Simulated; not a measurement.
The numbers below are computed, except where a source is named.
Ra V, configuration [Xe] 4f14 5d10 6p4 7p2 (not the ground configuration). Code: a radial shooting solver on a logarithmic mesh with Libxc functionals. Model: scalar-relativistic Kohn-Sham, BLYP, spin-polarised, spherical densities, finite nucleus; open shells are filled with parallel spins first (spin-orbit coupling, left out, can overturn this in heavy ions); Fermi nuclear charge, rms radius 5.7211 fm.

X-ray form factor f0, the Fourier transform of the density (f0(0) = 84):

sin(theta)/lambda (1/angstrom),f0 (electrons)
0.05,82.831
0.1,79.957
0.15,76.496
0.2,72.999
0.25,69.486
0.3,65.934
0.4,59.094
0.5,53.077
0.6,47.881
0.8,39.557
1,33.343
1.25,27.278
1.5,22.508
2,16.522

The run behind this took 0.33 s of wall time on one thread (processor not recorded).
